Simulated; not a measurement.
Spin states of RuC, started linear. Each multiplicity (1, 3, 5, 7) was relaxed separately from this start (or a copy with other small noise):

```xyz
2

Ru    -0.0082     0.0007    -1.1330
C      0.0082    -0.0007     1.1330
```

Charge 0. Energies are electronic, without zero-point terms. Only these multiplicities were tried. The multiplicity alone is fixed; the spatial state is the one that the search reached.

Results with PBE/def2-TZVP with def2 ECPs (unrestricted):

```
state                          ΔE (kcal/mol)   <S²>  point group     bonding  Hessian
-----------------------------  -------------  -----  -----------  ----------  -------
broken-symmetry M_S = 0 state            0.5   0.68          C∞v  same bonds  minimum
triplet                                  0.0   2.02          C∞v  same bonds  minimum
quintet                                 47.4   6.02          C∞v  same bonds  minimum
septet                                 100.9  12.01          C∞v  same bonds  minimum
```

- broken-symmetry M_S = 0 state: Bonds (Å): Ru1–C2 1.613.
- triplet: Distances (Å): Ru1–C2 1.630.
- quintet: Bonds (Å): Ru1–C2 1.710.
- septet: Bond lengths (Å): Ru1–C2 1.869.

Spin–orbit coupling is left out, which matters for heavy atoms.
broken-symmetry M_S = 0 state: With <S²> = 0.68, this M_S = 0 solution mixes singlet and triplet and is not a pure singlet.
